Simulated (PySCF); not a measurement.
C2H6ClGe, charge +1, singlet, at a GFN2-xTB geometry (a state made from the parent by changing its charge); PySCF with HF/6-31G.

This input is right and runs as meant.

Input for PySCF:
```python
from pyscf import gto, scf

mol = gto.M(
    atom='''
C    -1.619831   -1.349669    0.287599
Ge    0.036458   -0.261584    0.064994
C     1.928499   -0.859630    0.263586
Cl   -0.239774    1.716982   -0.428055
H    -1.589496   -1.878934    1.241421
H    -1.675737   -2.085214   -0.517536
H    -2.487493   -0.689192    0.247637
H     2.590702   -0.068295   -0.091352
H     2.129092   -1.065275    1.317156
H     2.090406   -1.775304   -0.307328
''',
    basis='6-31g',
    charge=1,
    spin=0,
    verbose=4,
)

mf = scf.RHF(mol)
mf.kernel()
```

It converges to -2613.46011 Eh.

Edit:
```diff
     atom='''
-C    -1.619831   -1.349669    0.287599
-Ge    0.036458   -0.261584    0.064994
-C     1.928499   -0.859630    0.263586
-Cl   -0.239774    1.716982   -0.428055
-H    -1.589496   -1.878934    1.241421
-H    -1.675737   -2.085214   -0.517536
-H    -2.487493   -0.689192    0.247637
-H     2.590702   -0.068295   -0.091352
-H     2.129092   -1.065275    1.317156
-H     2.090406   -1.775304   -0.307328
+C    -1.61983104   -1.34966881    0.28759871
+Ge    0.03645847   -0.26158387    0.06499447
+C     1.92849915   -0.85963038    0.26358583
+Cl   -0.23977376    1.71698191   -0.42805460
+H    -1.58949642   -1.87893418    1.24142083
+H    -1.67573651   -2.08521378   -0.51753591
+H    -2.48749266   -0.68919180    0.24763680
+H     2.12909161   -1.06527454    1.31715606
+H     2.09040585   -1.77530393   -0.30732777
 ''',
```

Problem. Predict the outcome of the edited job.

Solution. The line of atom 8 (H) was lost. The program stops before any SCF cycle: `RuntimeError: Electron number 65 and spin 0 are not consistent`.

Edit:
```diff
     atom='''
-C    -1.619831   -1.349669    0.287599
-Ge    0.036458   -0.261584    0.064994
-C     1.928499   -0.859630    0.263586
-Cl   -0.239774    1.716982   -0.428055
-H    -1.589496   -1.878934    1.241421
-H    -1.675737   -2.085214   -0.517536
-H    -2.487493   -0.689192    0.247637
-H     2.590702   -0.068295   -0.091352
-H     2.129092   -1.065275    1.317156
-H     2.090406   -1.775304   -0.307328
+C    -1.61983104   -1.34966881    0.28759871
+Ge    0.03645847   -0.26158387    0.06499447
+C     1.92849915   -0.85963038    0.26358583
+Cl   -0.23977376    1.71698191   -0.42805460
+H    -1.58949642   -1.87893418    1.24142083
+H    -1.67573651   -2.08521378   -0.51753591
+H    -2.48749266   -0.68919180    0.24763680
+H     2.59070208   -0.06829497   -0.09135208
+H     2.59070208   -0.06829497   -0.09135208
+H     2.12909161   -1.06527454    1.31715606
+H     2.09040585   -1.77530393   -0.30732777
 ''',
```

Problem. What does the program do after this edit?

Solution. The line of atom 8 was pasted twice. The program stops before any SCF cycle: `RuntimeError: Electron number 67 and spin 0 are not consistent`.

Edit:
```diff
     basis='6-31g',
-    charge=1,
     spin=0,
```

Problem. What does the program do after this edit?

Solution. The charge was left out. The program stops before any SCF cycle: `RuntimeError: Electron number 67 and spin 0 are not consistent`.
